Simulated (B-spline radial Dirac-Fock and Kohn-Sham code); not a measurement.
Level of theory: Dirac-Fock densities; an atomic code on a B-spline grid.

**Question.** This computed X-ray form factor belongs to an atom or ion in its tabulated ground configuration. Which?

```
sin θ/λ (Å⁻¹)      f₀
         0.15  26.947
         0.35  26.714
         0.45  26.529
          0.6  26.170
            1  24.780
            2  19.484
          2.5  16.548
            4   9.637
            5   7.174
```

**Answer.** Md⁷⁴⁺, with 27 electrons in [Ar] 3d9. f₀ tends to the number of electrons as s goes to zero, which the first rows give only roughly, and the rate of fall reflects the nuclear charge, 101.

**Question.** This computed X-ray form factor belongs to an atom or ion in its tabulated ground configuration. Which?

| sin θ/λ (Å⁻¹) | f₀ |
| --- | --- |
| 0.05 | 42.929 |
| 0.11 | 42.660 |
| 0.17 | 42.195 |
| 0.21 | 41.782 |
| 0.39 | 39.035 |
| 1.08 | 24.094 |
| 1.33 | 20.174 |
| 1.63 | 16.967 |
| 2.46 | 11.685 |

**Answer.** Re³²⁺, with 43 electrons in [Kr] 4d7. f₀ tends to the number of electrons as s goes to zero, which the first rows give only roughly, and the rate of fall reflects the nuclear charge, 75.

**Question.** This computed X-ray form factor belongs to an atom or ion in its tabulated ground configuration. Which?

```
sin θ/λ (Å⁻¹)      f₀
          0.3  38.518
         0.45  35.775
          0.7  30.236
          1.2  20.680
          1.6  16.272
          1.8  14.727
            2  13.379
          3.5   6.433
            6   3.680
```

**Answer.** Lu³⁰⁺, with 41 electrons in [Kr] 4d5. f₀ tends to the number of electrons as s goes to zero, which the first rows give only roughly, and the rate of fall reflects the nuclear charge, 71.

**Question.** This computed X-ray form factor belongs to an atom or ion in its tabulated ground configuration. Which?

```
sin θ/λ (Å⁻¹)      f₀
         0.11  23.191
         0.16  22.344
         0.25  20.289
         0.46  14.699
         0.57  12.208
          1.6   5.025
         3.66   1.504
         5.54   1.006
         6.81   0.800
```

**Answer.** Cu⁵⁺, with 24 electrons in [Ar] 3d6. f₀ tends to the number of electrons as s goes to zero, which the first rows give only roughly, and the rate of fall reflects the nuclear charge, 29.

**Question.** This computed X-ray form factor belongs to an atom or ion in its tabulated ground configuration. Which?

| sin θ/λ (Å⁻¹) | f₀ |
| --- | --- |
| 0.09 | 66.523 |
| 0.18 | 65.133 |
| 0.58 | 51.682 |
| 0.68 | 47.685 |
| 0.8 | 43.096 |
| 0.95 | 37.904 |
| 1.32 | 28.009 |
| 1.83 | 19.701 |
| 2.16 | 16.600 |

**Answer.** Np²⁶⁺, with 67 electrons in [Kr] 4d10 4f14 5s2 5p5. f₀ tends to the number of electrons as s goes to zero, which the first rows give only roughly, and the rate of fall reflects the nuclear charge, 93.
